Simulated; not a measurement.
The gradient vanishes at this geometry of [borazine]+ (point group Cs).

```xyz
12

B      1.0508    -1.0746    -0.2110
N      1.3372     0.2516     0.2698
B      0.3595     1.3541     0.3473
N     -1.0128     1.0183     0.2542
B     -1.4046    -0.2553    -0.2222
N     -0.3694    -1.3060    -0.2816
H      1.8686    -1.9071    -0.3929
H      2.2798     0.4339     0.6089
H      0.7558     2.4765     0.3854
H     -1.6936     1.7671     0.2460
H     -2.4880    -0.4858    -0.6590
H     -0.6835    -2.2727    -0.3451
```
Charge +1, spin multiplicity 2.

Task: A frequency calculation with r2SCAN/def2-TZVP, unrestricted as run follows. What does it show?

Result: Minimum. Harmonic wavenumbers (cm⁻¹): 195, 227, 231, 337, 498, 590, 635, 735, 808, 834, 846, 862, 898, 924, 955, 1009, 1051, 1061, 1076, 1253, 1286, 1298, 1382, 1394, 2629, 2634, 2747, 3505, 3509, 3578. No other multiplicity that converged ends lower. At this point <S²> = 0.77.
